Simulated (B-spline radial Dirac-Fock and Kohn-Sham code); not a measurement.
**Sg²⁺: L2-M45M45 lines in intermediate coupling**

System: the Sg²⁺ ion, 1s2 2s2 2p6 3s2 3p6 3d10 4s2 4p6 4d10 4f14 5s2 5p6 5d10 5f14 6s2 6p6 6d3 7s1 (predicted ground configuration).

Method: ΔSCF Dirac-Fock with Breit, self-energy and vacuum polarisation, finite nucleus, configuration average. Computed with an atomic code on a B-spline grid. The two-hole levels come from diagonalising the Coulomb interaction among the jj configurations; intensities are independent-particle Coulomb rates. Kinetic energies are from the vacuum level. The model has no electron correlation. Open outer shells are spectators and are not coupled to the holes.

```tsv
kinetic energy (eV)	J	leading jj holes (weight)	leading LS term (weight)	intensity (%)
20333.7	0	M4M4 (1.00)	³P0 (0.57)	1.5
20369.8	2	M4M4 (1.00)	³F2 (0.65)	18.3
20699.7	4	M4M5 (1.00)	¹G4 (0.82)	67.3
20700.8	1	M4M5 (1.00)	³P1 (1.00)	0.9
20707.7	2	M4M5 (1.00)	³P2 (0.51)	1.2
20722.5	3	M4M5 (1.00)	³F3 (1.00)	8.3
21018.0	0	M5M5 (1.00)	¹S0 (0.57)	0.1
21049.2	2	M5M5 (1.00)	¹D2 (0.48)	1.5
21061.9	4	M5M5 (1.00)	³F4 (0.82)	0.8
```

The strongest line, by its leading LS label ¹G4, lies at 20699.7 eV. The mean weight of the leading component is 1.00 in jj and 0.71 in LS coupling, so jj labels describe these levels better.

Run: 110 s of CPU time on 1 thread of Intel(R) Xeon(R) Platinum 8259CL CPU @ 2.50GHz (shared host), peak memory 0.70 GiB.
